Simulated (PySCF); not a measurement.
Several orderings of computed values.

Each SMILES stands for a single optimised conformer of the isolated species (atoms past krypton carry core potentials, spin–orbit coupling is left out). Electronic properties by PySCF.

Dipoles, sizes and rotational constants follow the conformer. The torsions of the flexible species, by atom-mapped SMILES:
- `[CH3:1][O:2][c:3]1[cH:4][cH:5][cH:6][c:7]([C:8](=[O:9])[F:10])[cH:11]1`: C1–O2–C3–C4 180°, C6–C7–C8–O9 -179°
- `[NH2:1][c:2]1[cH:3][n:4][s:5][cH:6]1`: H–N1–C2–C3 29°, H–N1–C2–C3 161°
- `[CH3:1][Si:2]([CH3:3])([CH3:4])[C:5]([F:6])([F:7])[Br:8]`: C1–Si2–C5–F6 178°
- `[CH3:1][O:2][c:3]1[cH:4][cH:5][c:6]([C:7](=[O:8])[F:9])[cH:10][cH:11]1`: C1–O2–C3–C4 180°, C5–C6–C7–O8 180°

Question: Rank by HOMO–LUMO gap, highest first (CAM-B3LYP/def2-SVPD at PBE0-D3(BJ)/def2-SVP geometries).
A. `[H][Ge]([H])([H])[F]`
B. `c1nscc1N`
C. `[O+]#[C-]->[Ag][I]`
D. `COc1cccc(C(=O)F)c1`
E. `C[Si](C)(C)C(F)(F)Br`
F. `[H][Te][H]`
G. `C[NH][GeH2][NH]C`

Answer: A (11.74 eV), E (9.96 eV), G (9.04 eV), F (8.01 eV), B (7.77 eV), D (7.35 eV), C (6.21 eV).

Question: Rank by lowest singlet excitation, lowest first (TDDFT CAM-B3LYP/def2-SVPD at PBE0-D3(BJ)/def2-SVP geometries).
A. GeFH3 (`[H][Ge]([H])([H])[F]`)
B. TMS-CBrF2 (`C[Si](C)(C)C(F)(F)Br`)
C. silyl cyanide (`N#C[SiH3]`)
D. `[O+]#[C-]->[Ag][I]` (Ag(CO)I)

Answer: D (3.86 eV), B (6.08 eV), C (6.99 eV), A (7.84 eV).

Q: By how much do the two ends of that ranking differ?

A: By 3.98 eV, between `[H][Ge]([H])([H])[F]` and `[O+]#[C-]->[Ag][I]`.

Question: Rank by dipole moment, lowest first (CAM-B3LYP/def2-SVPD at PBE0-D3(BJ)/def2-SVP geometries).
A. `C[Si](C)(C)C(F)(F)Br`
B. `[H][Ge]([H])([H])[F]`
C. `COc1cccc(C(=O)F)c1`
D. `[O+]#[C-]->[Ag][I]`
E. `[TeH2]`

Answer: E (0.18 D), B (2.32 D), A (2.97 D), C (3.22 D), D (5.97 D).

Q: Give the two extremes of that set in atomic units.

A: `[H][Te][H]`: 0.07 au; `[O+]#[C-]->[Ag][I]`: 2.35 au.

Question: Rank by smallest rotational constant, lowest first (PBE0-D3(BJ)/def2-SVP).
A. `COC1=CC(C(=O)F)=CC=C1`
B. `NC1=CSN=C1`
C. `N#C[SiH3]`
D. `[O+]#[C-]->[Ag][I]`
E. `COc1ccc(C(=O)F)cc1`

Answer: E (0.486 GHz), A (0.549 GHz), D (0.629 GHz), B (1.927 GHz), C (4.928 GHz).

Q: By how much do the two ends of that ranking differ?

A: By 4.442 GHz, between `N#C[SiH3]` and `COc1ccc(C(=O)F)cc1`.

Question: Rank by HOMO energy, highest first (CAM-B3LYP/def2-SVPD at PBE0-D3(BJ)/def2-SVP geometries).
A. `[F][GeH3]`
B. `C[Si](C)(C)C(F)(F)Br`
C. `Nc1cnsc1`
D. `[O+]#[C-]->[Ag][I]`
E. `[H][Te][H]`
F. `c1c(cccc1C(=O)F)OC`

Answer: C (-7.50 eV), E (-7.79 eV), D (-7.91 eV), F (-8.27 eV), B (-9.56 eV), A (-11.17 eV).

Question: Rank by vertical ionisation energy, highest first (ΔSCF CAM-B3LYP/def2-SVPD at PBE0-D3(BJ)/def2-SVP geometries).
A. GeH2(NHMe)2, `[H][Ge]([H])([NH]C)[NH]C`
B. silyl cyanide, `N#C[SiH3]`
C. TMS-CBrF2, `C[Si](C)(C)C(F)(F)Br`
D. TeH2, `[H][Te][H]`

Answer: B (12.43 eV), C (10.38 eV), D (9.05 eV), A (8.61 eV).

Q: By how much do the two ends of that ranking differ?

A: By 3.82 eV, between `N#C[SiH3]` and `[H][Ge]([H])([NH]C)[NH]C`.

Wall-clock times: PBE0-D3(BJ)/def2-SVP geometry optimisation (5 runs, 4 to 18 atoms), 4 s to 4.8 min each; TDDFT CAM-B3LYP/def2-SVPD (8 runs, 3 to 18 atoms), 1.8 s to 11 min each. They ran on one thread of various Arm Neoverse and Intel Xeon processors (where recorded). This isn't a like-for-like benchmark. Some hosts were shared with other jobs.
